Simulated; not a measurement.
Results of the Gaussian-basis code of the program.

A structure relaxed at PBE0-D4/def2-TZVP, charge 0, multiplicity 1:

```xyz
12

C     0.768    1.493    0.851
Si   -0.473    0.250    0.266
Cl   -2.356    0.690    0.953
C    -0.076   -1.507   -0.041
C    -0.341   -0.640   -1.324
H     0.810    1.517    1.941
H     0.513    2.493    0.494
H     1.755    1.226    0.468
H     0.939   -1.873    0.084
H    -0.818   -2.274    0.161
H     0.516   -0.480   -1.973
H    -1.237   -0.894   -1.880
```

Problem. Give its formula and SMILES.

Solution. C3H7ClSi, `C[Si]1(Cl)CC1`.

Problem. Point group (tolerance 0.08 Å, 0.16 Å for H)?

Solution. Cs.

Problem. Summarise the bond lengths by kind.

Solution. 3 × C–Si 1.827 to 1.851 Å; 7 × C–H 1.085 to 1.092 Å; 1 × Cl–Si 2.052 Å; 1 × C–C 1.571 Å.

Wall-clock time of a run on this molecule (12 atoms): PBE0-D4/def2-TZVP relaxation, 18 s. It ran on 4 threads of Arm Neoverse V2. The host was shared with other jobs. The program was a development build.
